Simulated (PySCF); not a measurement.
Substituent effects on chemical shifts

Parent skeleton `[CH2:1]1[CH2:2][CH2:3][SiH2:4][CH2:5]1`; one hydrogen on atom 4 is replaced by X. Hydrogens on one atom are averaged.

Theoretical values (PySCF 2.14.0 with density-fitted response routines): structure optimised with PBE0-D3(BJ)/def2-SVP, NMR shieldings at PBE0/pcSseg-1/GIAO. Relativity neglected, isolated molecule, one computed conformer, fast rotation and ring inversion assumed for equivalent nuclei.

Scale: ¹³C and ²⁹Si and ¹H against TMS (reference shieldings calculated alike).

Parent (X = H): C1/C2 30.6, C3/C5 8.7, Si4 -26.5, H(C1)/H(C2) 1.52, H(C3)/H(C5) 0.77, H(Si4) 4.12 ppm. Effects are Δδ = δ(X) − δ(H), positive for deshielding.

Q: Give Δδ (ppm) for X = vinyl, 2-thienyl, OCH3, OSiH3, BF2, COOH.

A: 
| X | SMILES | C1/C2 | C3/C5 | Si4 | H(C1)/H(C2) | H(C3)/H(C5) | H(Si4) |
| --- | --- | --- | --- | --- | --- | --- | --- |
| vinyl | C=C[SiH]1CCCC1 | +0.7 | +6.8 | +14.4 | +0.05 | +0.01 | +0.22 |
| 2-thienyl | c1csc([SiH]2CCCC2)c1 | -0.2 | +6.7 | +20.1 | +0.15 | +0.12 | +0.84 |
| OCH3 | CO[SiH]1CCCC1 | -2.1 | +4.1 | +54.5 | -0.05 | -0.16 | +0.91 |
| OSiH3 | [SiH3]O[SiH]1CCCC1 | -2.0 | +6.6 | +49.1 | +0.00 | -0.10 | +1.13 |
| BF2 | FB(F)[SiH]1CCCC1 | +0.9 | +1.7 | -14.2 | +0.04 | +0.08 | -0.31 |
| COOH | O=C(O)[SiH]1CCCC1 | -0.3 | +3.6 | +16.9 | +0.14 | +0.18 | +0.26 |

Q: Which position responds most, and to which substituents?

A: Si4: from -14.2 ppm with BF2 to +54.5 ppm with OCH3.

Run times: 7 timed runs behind this (PBE0/pcSseg-1 NMR shielding; inputs of 15 to 22 atoms) took 17 to 72 s of wall time each (median 33 s), on one thread of various Arm Neoverse processors. The hosts were shared with other jobs, which can slow a run.
